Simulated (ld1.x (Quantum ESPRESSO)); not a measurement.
Scattering properties, TM potential for Pu

```json
{"Element": "Pu (Z = 94)", "Generator": "ld1.x (Quantum ESPRESSO) 7.5", "Type": "norm-conserving Troullier–Martins (Kleinman–Bylander form)", "Functional": "PBEsol", "Relativity": "scalar-relativistic", "Frozen core": "[Xe] 4f14 5d10", "Valence charge": "16", "Reference configuration": "5f6 6s2 6p6 6d0 7s1 7p0 (charge +1)", "Partial waves": "6s (bound): rc 2.30 bohr; 6p (bound): rc 2.70 bohr; 5f (bound): rc 1.30 bohr; 6d (bound, empty): rc 2.85 bohr", "Local potential": "the d channel", "Core correction": "none"}
```

Occupied shells without a wave of their own: 7s. They enter only through the test configuration that unscreens the potential.

The phase is arctan(r·u′/u) with u = r·R(r), unwrapped; energies in Ry, scanned from -6 to 5 Ry. A pole is an energy at which the radial function vanishes at the test radius. The pseudo phase is shifted by a multiple of π to meet the all-electron one at the reference energy, and phase errors are pseudo minus all-electron; the curves can meet again beyond the range given. Levels narrower than the energy grid can be missing from the lists of poles.

| channel | radius (bohr) | reference energy (Ry) | poles, all-electron | poles, pseudo | unbroken range about the reference energy with phases within 0.05 rad | phase error 1 Ry above the reference energy (rad) |
| --- | --- | --- | --- | --- | --- | --- |
| s | 3.08 | -4.06 | -4.03, 1.76 | -4.03, 0.69 | below -1.5 | -0.002 |
| p | 3.08 | -2.11 | -1.91, 3.51 | -1.92, 2.91 | below -0.1 | -0.005 |
| d | 3.08 | -0.50 | 0.43 | 0.41 | below 2.0 | -0.004 |
| f | 3.08 | -0.60 | -0.51, 3.36 | -0.51, 3.90 | below 0.7 | +0.020 |

The potential misses its own reference levels by up to 1.2 eV, so it is not fit for use.

Phases in the d channel:

```tsv
E (Ry)	all-electron	pseudo
-6.00	1.430	1.430
-5.48	1.423	1.423
-4.96	1.414	1.414
-4.44	1.403	1.403
-3.92	1.389	1.389
-3.40	1.372	1.372
-2.88	1.348	1.348
-2.36	1.313	1.313
-1.84	1.253	1.252
-1.32	1.120	1.119
-0.80	0.549	0.547
-0.28	-1.161	-1.161
0.24	-1.517	-1.519
0.76	-1.642	-1.647
1.28	-1.734	-1.746
1.80	-1.851	-1.883
2.32	-2.095	-2.239
2.84	-3.026	-3.618
3.36	-4.167	-4.348
3.88	-4.458	-4.535
4.40	-4.570	-4.619
4.92	-4.631	-4.671
```

The calculation behind this took 6.8 s on one thread (processor not recorded).
